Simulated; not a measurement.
Compare A (`[BH2][Zn][CH2]C`) with its isomer B (`C[B](C)[ZnH]`).

Gas-phase electronic energies from the program, PBE0-D4/def2-TZVP geometries. CCSD(T)/CBS adds triple-zeta CCSD(T) − MP2 to the extrapolated MP2 energy (def2 sets, frozen cores). DFT in def2-TZVPP. B3LYP here is the variant with VWN-RPA as its local correlation; programs differ in this. Scalar relativity is left out up to krypton. Each species was taken in one conformer, which may not be the lowest.

(1) Which is lower in electronic energy at CCSD(T)/CBS, and by how much? (An estimate is asked.)

(2) Give E(B) − E(A) in kcal/mol with MP2/def2-TZVPP, CCSD/def2-TZVPP, B3LYP-D4, PBE0-D4, CCSD(T)/def2-TZVPP, PBE-D4, B2PLYP. (Best estimate.)

Largest T1 diagnostic: 0.013.

## Answers

(1) Computed: B, by 19.6 kcal/mol.

(2) Computed: MP2/def2-TZVPP -19.3, CCSD/def2-TZVPP -19.4, B3LYP-D4 -21.9, PBE0-D4 -22.6, CCSD(T)/def2-TZVPP -19.6, PBE-D4 -23.1, B2PLYP -20.3. None reverses the order clearly.

The D4 term adds −0.9 kcal/mol with B3LYP and −0.5 kcal/mol with PBE0; it sums over pairs of atoms, weighted by their polarisabilities, and B3LYP, whose exchange is more repulsive, gets the larger term.

Wall-clock times of runs on species here (11 atoms): PBE-D4/def2-TZVPP single point (2 runs), 2.4 to 2.5 s each; PBE0-D4/def2-TZVP vibrational analysis, 2.2 min. They ran on 4 threads of Arm Neoverse V2 (where recorded). Some hosts were shared, so the times are rough. The program was a development build.
